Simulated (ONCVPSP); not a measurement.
Pseudopotential generation for Nb (Z = 41): ONCV, PBE, fully relativistic.

The input file (ONCVPSP 4.0.1):

```
# ATOM AND REFERENCE CONFIGURATION
# atsym  z   nc   nv     iexc    psfile
  Nb 41.00    6    4        4      upf
#
#   n    l    f
    1    0    2.00
    2    0    2.00
    2    1    6.00
    3    0    2.00
    3    1    6.00
    3    2   10.00
    4    0    2.00
    4    1    6.00
    4    2    4.00
    5    0    1.00
#
# PSEUDOPOTENTIAL AND OPTIMIZATION
# lmax
    2
#
#   l,   rc,      ep,       ncon, nbas, qcut
    0    2.15    0.00    4    8    6.70
    1    1.90    0.00    3    7    8.00
    2    1.90    0.00    4    9    9.00
#
# LOCAL POTENTIAL
# lloc, lpopt,  rc(5),   dvloc0
    2    5    1.90    0.00
#
# VANDERBILT-KLEINMAN-BYLANDER PROJECTORs
# l, nproj, debl
    0    2    1.80
    1    1    2.70
    2    0    4.00
#
# MODEL CORE CHARGE
# icmod, fcfact, rcfact
    1    0.40    0.00
#
# LOG DERIVATIVE ANALYSIS
# epsh1, epsh2, depsh
   -4.00    5.00    0.02
#
# OUTPUT GRID
# rlmax, drl
    6.00    0.01
#
# TEST CONFIGURATIONS
# ncnf
    4
# nvcnf
#   n    l    f
    4
    4    0    2.00
    4    1    6.00
    4    2    4.00
    5    0    0.00
#
    4
    4    0    2.00
    4    1    6.00
    4    2    3.00
    5    0    0.00
#
    4
    4    0    2.00
    4    1    6.00
    4    2    2.00
    5    0    0.00
#
    5
    4    0    2.00
    4    1    6.00
    4    2    4.00
    5    0    0.00
    5    1    1.00
#
```

Command:

```bash
oncvpspr.x < Nb.dat > Nb.out
```

Output (shortened: citation, most of the input echo, consistency checks and plot data are left out):

```
ONCVPSP  (Optimized Norm-Conservinng Vanderbilt PSeudopotential)
relativistic version 4.0.1

#   n    l    f        energy (Ha)
    1    0    2.00    -6.9088394D+02
    2    0    2.00    -9.6618499D+01
    2    1    6.00    -8.5145714D+01    -8.8665580D+01
    3    0    2.00    -1.6121726D+01
    3    1    6.00    -1.2557544D+01    -1.3127637D+01
    3    2   10.00    -7.1660361D+00    -7.2721584D+00
    4    0    2.00    -2.1449245D+00
    4    1    6.00    -1.2436971D+00    -1.3207264D+00
    4    2    4.00    -1.0951476D-01    -1.1520257D-01
    5    0    1.00    -1.4633319D-01

Reference configufation results
  iterations    23
  all-electron total energy (Ha)   -3.82011076D+03

Begin loop to  construct optimized pseudo wave functions
and semi-local pseudopoentials for all angular momenta

Calculating optimized projector #   1

 for l=   0

    Fraction of norm inside rc  0.980245
    Optimizing pswf for qcut=   6.70 a_B^-1,  ecut=  22.42 Ha
    Residual kinetic energy error=  3.51D-08 Ha

    Energy error per electron        Cutoff
         Ha          eV             Ha
         0.01000     0.27211        6.51
         0.00100     0.02721       12.23
         0.00010     0.00272       15.44
         0.00001     0.00027       17.92

Calculating optimized projector #   2

 for l=   0

    Fraction of norm inside rc  0.091797
    Optimizing pswf for qcut=   6.70 a_B^-1,  ecut=  22.42 Ha
    Residual kinetic energy error=  1.17D-07 Ha

    Energy error per electron        Cutoff
         Ha          eV             Ha
         0.01000     0.27211        3.48
         0.00100     0.02721       11.15
         0.00010     0.00272       15.28
         0.00001     0.00027       18.21

Calculating optimized projector #   1

 for l=   1

    Fraction of norm inside rc  0.885210
    Optimizing pswf for qcut=   8.01 a_B^-1,  ecut=  32.08 Ha
    Residual kinetic energy error=  6.23D-08 Ha

    Energy error per electron        Cutoff
         Ha          eV             Ha
         0.01000     0.27211        7.98
         0.00100     0.02721       11.43
         0.00010     0.00272       20.79
         0.00001     0.00027       25.00

Calculating optimized projector #   1

 for l=   1

    Fraction of norm inside rc  0.898738
    Optimizing pswf for qcut=   8.01 a_B^-1,  ecut=  32.08 Ha
    Residual kinetic energy error=  5.57D-08 Ha

    Energy error per electron        Cutoff
         Ha          eV             Ha
         0.01000     0.27211        8.46
         0.00100     0.02721       11.16
         0.00010     0.00272       19.73
         0.00001     0.00027       24.64

Calculating optimized projector #   1

 for l=   2

    Fraction of norm inside rc  0.473927
    Optimizing pswf for qcut=   9.00 a_B^-1,  ecut=  40.50 Ha
    Residual kinetic energy error=  4.03D-09 Ha

    Energy error per electron        Cutoff
         Ha          eV             Ha
         0.01000     0.27211       13.00
         0.00100     0.02721       18.36
         0.00010     0.00272       23.52
         0.00001     0.00027       28.11

Calculating optimized projector #   1

 for l=   2

    Fraction of norm inside rc  0.485357
    Optimizing pswf for qcut=   9.00 a_B^-1,  ecut=  40.50 Ha
    Residual kinetic energy error=  3.91D-09 Ha

    Energy error per electron        Cutoff
         Ha          eV             Ha
         0.01000     0.27211       13.23
         0.00100     0.02721       18.62
         0.00010     0.00272       23.77
         0.00001     0.00027       28.35

Construct Vanderbilt / Kleinmman-Bylander projectors

B matrix Hermiticity error, ll=  0  kap= -1
   1   2    1.5180D-04

  Orthonormal projector coefficients  5.6870E+00  1.0052E+00

 Orthonormal scalar projector coefficients, l =  1
  2.0136E+00  7.7115E-04

 Orthonormal spin-orbit projector coefficients, l =  1
  1.2750E-01 -2.4357E-02

 Orthonormal scalar projector coefficients, l =  2

 Orthonormal spin-orbit projector coefficients, l =  2

Model core correction analysis
  based on d2Exc/dn_idn_j

d2excae - all-electron derivatives

   -2.650839D-02   -2.300904D-02   -1.003110D-02   -1.209945D-03
   -2.303881D-02   -2.128327D-02   -1.071925D-02   -1.036040D-03
   -1.025088D-02   -1.103859D-02   -7.913653D-03   -7.384334D-04
   -1.421899D-03   -1.410636D-03   -1.231700D-03   -2.924665D-04

d2excps - pseudofunction derivatives with no core correction

   -4.426788D-02   -3.256120D-02   -1.341643D-02   -2.427035D-03
   -3.260532D-02   -3.043107D-02   -1.508537D-02   -1.514077D-03
   -1.373759D-02   -1.555226D-02   -1.106431D-02   -9.766388D-04
   -2.737610D-03   -2.061447D-03   -1.697300D-03   -4.566832D-04

rms 2nd derivative error    6.417697E-03

Polynomial model core charge

d2excps - pseudofunction derivatives with core correction

   -2.887876D-02   -2.703493D-02   -1.252236D-02   -1.196682D-03
   -2.707816D-02   -2.778409D-02   -1.471598D-02   -1.059536D-03
   -1.284328D-02   -1.518258D-02   -1.108361D-02   -8.894328D-04
   -1.506122D-03   -1.606578D-03   -1.609710D-03   -3.604370D-04

rms 2nd derivative error    2.923420E-03

Pseudoatom total energy  -57.421221

Diagnostic tests using Vanderbilt-Kleinman-Bylander pseudopotentials
  relativistic with J = L +/- 1/2 projectors

   l  kap   rcore       rmatch      e in        delta e    norm test   slope test

   0  -1   2.1582771   2.2238071  -2.1449245   0.0000014   1.0001340   1.0001196
   0  -1   2.1582771   2.2238071  -0.1463332   0.0000009   1.0000184   1.0000141

   1  -2   1.9034856   1.9612796  -1.2436971  -0.0000034   0.9999951   1.0000026
   1   1   1.9034856   1.9612796  -1.3207264  -0.0000014   0.9999984   0.9999971

   2  -3   1.9034856   1.9612796  -0.1095148  -0.0022474   0.9990394   0.9808958
   2   2   1.9034856   1.9612796  -0.1152026   0.0034404   1.0013214   1.0287667

Diagnostic tests using Vanderbilt-Kleinman-Bylander pseudopotentials
  relativistic with scalar and spin-orbit non-local projectors

   l  kap   rcore       rmatch      e in        delta e    norm test   slope test

   0  -1   2.1582771   2.2238071  -2.1449245   0.0000014   1.0001340   1.0001196
   0  -1   2.1582771   2.2238071  -0.1463332   0.0000009   1.0000184   1.0000141

   1  -2   1.9034856   1.9612796  -1.2436971  -0.0003653   1.0001208   0.9998996
   1   1   1.9034856   1.9612796  -1.3207264  -0.0003671   1.0001213   0.9999079

   2  -3   1.9034856   1.9612796  -0.1095148  -0.0022474   0.9990394   0.9808958
   2   2   1.9034856   1.9612796  -0.1152026   0.0034404   1.0013214   1.0287667

Ghost test for J = L + 1/2

 Testing for bound ghosts
   n   l    E NL Schr. Eq   E Basis Diag.   E Cutoff

   1   0       -2.144923       -2.144923     56.94
   2   0       -0.146332       -0.123555     56.94

   2   1       -1.243700       -1.243692     43.02

 Testing for highly-localized positive-energy ghosts
       l    <radius>/rc     E Basis Diag.   E Cutoff

Ghost test for J = L - 1/2

 Testing for bound ghosts
   n   l    E NL Schr. Eq   E Basis Diag.   E Cutoff

   1   0       -2.144923       -2.144923     56.94
   2   0       -0.146332       -0.123555     56.94

   2   1       -1.320728       -1.320722     43.02

 Testing for highly-localized positive-energy ghosts
       l    <radius>/rc     E Basis Diag.   E Cutoff

Test configuration 0

   n   l kap    f        eae           eps        diff
   1   0  -1  2.0000 -690.88394294
   2   0  -1  2.0000  -96.61849866
   2   1  -2  4.0000  -85.14571442
   2   1   1  2.0000  -88.66558042
   3   0  -1  2.0000  -16.12172574
   3   1  -2  4.0000  -12.55754430
   3   1   1  2.0000  -13.12763657
   3   2  -3  6.0000   -7.16603606
   3   2   2  4.0000   -7.27215836
   4   0  -1  2.0000   -2.14492452   -2.14492313    1.40E-06
   4   1  -2  4.0000   -1.24369706   -1.24370043   -3.37E-06
   4   1   1  2.0000   -1.32072639   -1.32072781   -1.42E-06
   4   2  -3  2.4000   -0.10951476   -0.11176212   -2.25E-03
   4   2   2  1.6000   -0.11520257   -0.11176212    3.44E-03
   5   0  -1  1.0000   -0.14633319   -0.14633226    9.32E-07

    Total energies and differences
      AE_ref= -3.82011076E+03  AE_tst= -3.82011076E+03  dif=  0.00E+00
      PS_ref= -5.74212211E+01  PS_tst= -5.74212211E+01  dif=  1.42E-14
      PSP excitation error= -1.42E-14

Test configuration 1

   n   l kap    f        eae           eps        diff
   1   0  -1  2.0000 -691.12046425
   2   0  -1  2.0000  -96.85111580
   2   1  -2  4.0000  -85.37856456
   2   1   1  2.0000  -88.89850389
   3   0  -1  2.0000  -16.35518874
   3   1  -2  4.0000  -12.79098647
   3   1   1  2.0000  -13.36107176
   3   2  -3  6.0000   -7.39918692
   3   2   2  4.0000   -7.50530340
   4   0  -1  2.0000   -2.38060114   -2.38187472   -1.27E-03
   4   1  -2  4.0000   -1.48079170   -1.48119528   -4.04E-04
   4   1   1  2.0000   -1.55755370   -1.55804547   -4.92E-04
   4   2  -3  2.4000   -0.33964549   -0.34203309   -2.39E-03
   4   2   2  1.6000   -0.34577964   -0.34203309    3.75E-03
   5   0  -1  0.0000   -0.34617653   -0.34617653    0.00E+00

    Total energies and differences
      AE_ref= -3.82011076E+03  AE_tst= -3.81986681E+03  dif=  2.44E-01
      PS_ref= -5.74212211E+01  PS_tst= -5.71772125E+01  dif=  2.44E-01
      PSP excitation error= -5.97E-05

Test configuration 2

   n   l kap    f        eae           eps        diff
   1   0  -1  2.0000 -691.53515286
   2   0  -1  2.0000  -97.27042745
   2   1  -2  4.0000  -85.79755177
   2   1   1  2.0000  -89.31740159
   3   0  -1  2.0000  -16.77238617
   3   1  -2  4.0000  -13.20815754
   3   1   1  2.0000  -13.77830433
   3   2  -3  6.0000   -7.81679101
   3   2   2  4.0000   -7.92293199
   4   0  -1  2.0000   -2.78789465   -2.78832183   -4.27E-04
   4   1  -2  4.0000   -1.88084585   -1.88082060    2.52E-05
   4   1   1  2.0000   -1.95909133   -1.95908126    1.01E-05
   4   2  -3  1.8000   -0.69888925   -0.70169486   -2.81E-03
   4   2   2  1.2000   -0.70623095   -0.70169486    4.54E-03
   5   0  -1  0.0000   -0.62168880   -0.62168880    0.00E+00

    Total energies and differences
      AE_ref= -3.82011076E+03  AE_tst= -3.81935088E+03  dif=  7.60E-01
      PS_ref= -5.74212211E+01  PS_tst= -5.66613672E+01  dif=  7.60E-01
      PSP excitation error=  2.61E-05

Test configuration 3

psatom_r: WARNING lschvkbb convergence error n,l,kap,iter=   3   2  -3

ea(ii),et,emin,emax -1.348300E-01 -1.483130E-01 -1.483130E-01 -1.483130E-01

psatom_r: WARNING lschvkbb convergence error n,l,kap,iter=   1   0  -1

ea(ii),et,emin,emax -2.187295E+00 -1.968566E+00 -1.968566E+00 -1.968566E+00

psatom_r: WARNING lschvkbb convergence error n,l,kap,iter=   2   1  -2

ea(ii),et,emin,emax -1.285412E+00 -1.156871E+00 -1.156871E+00 -1.156871E+00

psatom_r: WARNING lschvkbb convergence error n,l,kap,iter=   3   2  -3

ea(ii),et,emin,emax -1.348300E-01 -1.213470E-01 -1.213470E-01 -1.213470E-01

psatom_r: WARNING lschvkbb convergence error n,l,kap,iter=   2   0  -1

ea(ii),et,emin,emax -1.753071E-01 -1.577764E-01 -1.577764E-01 -1.577764E-01
run_config_r: WARNING for fully non-local PS atom,
 WARNING no output for configuration 4

Test configuration 4

   n   l kap    f        eae           eps        diff
   1   0  -1  2.0000 -690.92956817
   2   0  -1  2.0000  -96.66239155
   2   1  -2  4.0000  -85.18966271
   2   1   1  2.0000  -88.70955498
   3   0  -1  2.0000  -16.16622321
   3   1  -2  4.0000  -12.60202270
   3   1   1  2.0000  -13.17211083
   3   2  -3  6.0000   -7.21037248
   3   2   2  4.0000   -7.31649124
   4   0  -1  2.0000   -2.19062813   -2.19077712   -1.49E-04
   4   1  -2  4.0000   -1.28986601   -1.28945423    4.12E-04
   4   1   1  2.0000   -1.36681116   -1.36645428    3.57E-04
   4   2  -3  2.4000   -0.15107536   -0.15282117   -1.75E-03
   4   2   2  1.6000   -0.15698259   -0.15282117    4.16E-03
   5   0  -1  0.0000   -0.17587347   -0.34617653   -1.70E-01
   5   1  -2  0.6667   -0.06329207   -0.06351553   -2.23E-04
   5   1   1  0.3333   -0.06689167   -0.06709073   -1.99E-04

    Total energies and differences
      AE_ref= -3.82011076E+03  AE_tst= -3.82000235E+03  dif=  1.08E-01
      PS_ref= -5.74212211E+01  PS_tst= -5.73132685E+01  dif=  1.08E-01
      PSP excitation error=  4.56E-04
```

The run took about 5.5 s on one core of a shared server CPU.
